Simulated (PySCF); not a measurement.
## Electron correlation in Rn (radon, neutral)

[Rn], closed-shell 1S. All numbers are calculated (PySCF 2.14, the spin-free X2C one-electron Hamiltonian (Gaussian nucleus), in x2c-TZVPPall (11s7p6d3f, 83 functions)). Frozen: [Kr] 4d10 4f14; 26 electrons correlated.

```
  level  correlation energy (mhartree)
   CCSD                        -595.83
    (T)                         -11.69
CCSD(T)                        -607.52
```

Diagnostics: T1 = 0.0030, D1 = 0.0139, largest double amplitude 0.041.

Cost of the coupled-cluster step: about 2.1 core-seconds, for 26 correlated electrons.

This basis was not built for core-valence correlation, so the inner-shell part is incomplete.
